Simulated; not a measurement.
propyne (C3H4), singlet (typed; the unrestricted solution is spin-contaminated), geometry from GFN2-xTB, with bond 5-3 at 1.8 times its length.

The input:
Input:
```yaml
crystal:
  periodic: [false, false, false]
  atoms:
    - {symbol: C, position_ang: [0.00251601, -0.00427449, 0.21384286]}
    - {symbol: C, position_ang: [-0.01028846, -0.01351722, 1.40987627]}
    - {symbol: C, position_ang: [0.00901665, 0.01179166, -1.23156806]}
    - {symbol: H, position_ang: [-0.03481017, -0.01436157, 2.45813969]}
    - {symbol: H, position_ang: [-0.03545503, 1.86370663, -1.87718455]}
    - {symbol: H, position_ang: [0.90833899, -0.47377787, -1.60942938]}
    - {symbol: H, position_ang: [-0.86530420, -0.51649354, -1.61137288]}
basis:
  gaussian:
    orbitals: 6-31G
hamiltonian:
  xc: hf
scf: {lower_state_search: standard}
magnetization: {spin_polarized: true}
```

**Question.** Estimate the number of basis functions that HF/6-31G run with an electronic-structure code returns for this input.

**Answer.** 35

**Question.** What is the computed total energy (HF/6-31G)?

**Answer.** -231.413538 Ry
